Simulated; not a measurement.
The francium ion Fr+, configuration [Xe] 4f14 5d8 6s2 6p6 7s2 (not the ground configuration). Method: scalar-relativistic Kohn-Sham, PBE, spin-polarised, spherical densities, finite nucleus; open shells are filled with parallel spins first (spin-orbit coupling, left out, can overturn this in heavy ions); Fermi nuclear charge, rms radius 5.6951 fm; computed with a radial shooting solver on a logarithmic mesh with Libxc functionals.

Unscreened Slater integrals over Kohn-Sham orbitals (eV). They are taken over the spin-up orbitals.

F0(7s,7s): 6.0917
F0(7s,6p): 7.3822
G1(7s,6p): 0.75393
F0(7s,6s): 7.5615
G0(7s,6s): 0.33717
F0(6p,6p): 12.207
F2(6p,6p): 6.6773
F0(6p,6s): 13.273
G1(6p,6s): 8.3592
F0(6s,6s): 14.825

Cost: the run behind this took 0.42 s (wall time) on one thread of Arm Neoverse N1. The host was shared, so the time is rough.
